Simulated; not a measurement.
Values are calculated unless marked as measured or tabulated.
All-electron atom: Pa VII in [Xe] 4f14 5d10 6s1 6p6 (not the ground configuration). Code: a radial shooting solver on a logarithmic mesh with Libxc functionals. Model: scalar-relativistic Kohn-Sham, LDA (Slater exchange, Perdew-Wang correlation), spin-polarised, spherical densities, finite nucleus; open shells are filled with parallel spins first (spin-orbit coupling, left out, can overturn this in heavy ions); Fermi nuclear charge, rms radius 5.6995 fm.

Unscreened Slater integrals over Kohn-Sham orbitals (cm^-1). They are taken over the spin-up orbitals.

integral    value
F0(6p,6p)  118260
F2(6p,6p)   65324
F0(6p,6s)  126510
G1(6p,6s)   80900
F0(6p,5d)  141900
F2(6p,5d)   50888
G1(6p,5d)   15667
G3(6p,5d)   15152
F0(6p,5p)  145360
F2(6p,5p)   44437
G0(6p,5p)  8006.1
G2(6p,5p)   11093
F0(6s,6s)  137930
F0(6s,5d)  160730
G2(6s,5d)   28989
F0(6s,5p)  165560
G1(6s,5p)   15357
F0(5d,5d)  220400
F2(5d,5d)  117110
F4(5d,5d)   79834
F0(5d,5p)  236410
F2(5d,5p)  123700
G1(5d,5p)  154210
G3(5d,5p)   97300
F0(5p,5p)  257580
F2(5p,5p)  139050

Cost: the run behind this took 0.37 s (wall time) on one thread (processor not recorded).
